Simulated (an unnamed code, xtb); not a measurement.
PBE against PBE0 for CH7ClSi2 (SMILES C[Si@H]([SiH3])Cl), multiplicity 1. Each level is taken at its own relaxed geometries (xtb for GFN2-xTB; the unnamed code for the rest; where no basis is named, def2-TZVP; DFT functionals carry a dispersion term only where D3 is named).

The structure compared is the lowest at PBE0 among those that both levels reach and that pass the checks made (modes over 15 cm⁻¹, clear bonding, no singlet with degenerate open orbitals and, where defined, T1 under 0.022 for singlets or 0.03 for open shells and <S²> within 0.1 of the pure value). Its geometry at PBE:

```xyz
11

C     -0.7000    -1.1623     1.1227
Si     0.3407     0.3283     0.6560
Si     0.2298     0.8604    -1.6324
Cl     2.3403    -0.0669     1.1135
H     -0.5878    -1.3882     2.1926
H     -0.4026    -2.0491     0.5463
H     -1.7623    -0.9564     0.9209
H     -0.0575     1.5099     1.4855
H      1.0967     2.0403    -1.9372
H      0.6845    -0.3056    -2.4535
H     -1.1819     1.1893    -2.0143
```
Charge 0, spin multiplicity 1.

```json
[
 {"quantity": "mean Cl–Si bond (Å)", "GFN2-xTB": "2.043", "PBE": "2.089", "PBE0": "[?]"},
 {"quantity": "mean C–H bond (Å)", "GFN2-xTB": "1.087", "PBE": "1.100", "PBE0": "[?]"},
 {"quantity": "mean C–Si bond (Å)", "GFN2-xTB": "1.904", "PBE": "1.877", "PBE0": "[?]"},
 {"quantity": "mean Si–H bond (Å)", "GFN2-xTB": "1.467", "PBE": "1.497", "PBE0": "[?]"},
 {"quantity": "mean Si–Si bond (Å)", "GFN2-xTB": "2.318", "PBE": "2.352", "PBE0": "[?]"},
 {"quantity": "highest mode (cm⁻¹)", "GFN2-xTB": "3043", "PBE": "3066", "PBE0": "[?]"},
 {"quantity": "harmonic zero-point energy (kcal/mol)", "GFN2-xTB": "43.93", "PBE": "43.85", "PBE0": "[?]"}
]
```

Q: Estimate the withheld PBE0 values from the levels shown.

A: 
- mean Cl–Si bond (Å), PBE0: 2.073
- mean C–H bond (Å), PBE0: 1.093
- mean C–Si bond (Å), PBE0: 1.865
- mean Si–H bond (Å), PBE0: 1.488
- mean Si–Si bond (Å), PBE0: 2.343
- highest mode (cm⁻¹), PBE0: 3146
- harmonic zero-point energy (kcal/mol), PBE0: 45.19

PBE − PBE0: mean Cl–Si bond (Å) +0.016; mean C–H bond (Å) +0.007; mean C–Si bond (Å) +0.012; mean Si–H bond (Å) +0.009; mean Si–Si bond (Å) +0.009; highest mode (cm⁻¹) -80; harmonic zero-point energy (kcal/mol) -1.34.

The ab initio and DFT runs are restricted. Only some starts were tried; other isomers or loose complexes may lie lower. Modes are matched by rank, not by symmetry. 

PBE0 is itself an approximate functional, so these are differences between two approximations. Differences are taken before rounding.
Bonds are judged by distance (1.2 times the sum of covalent radii, 1.32 for bridging hydrogen, 1.5 where pieces are held stiffly; atoms across a flat four-ring of two O, N, S or halogen bridges, and doubly bridged s-block atoms, are not joined).
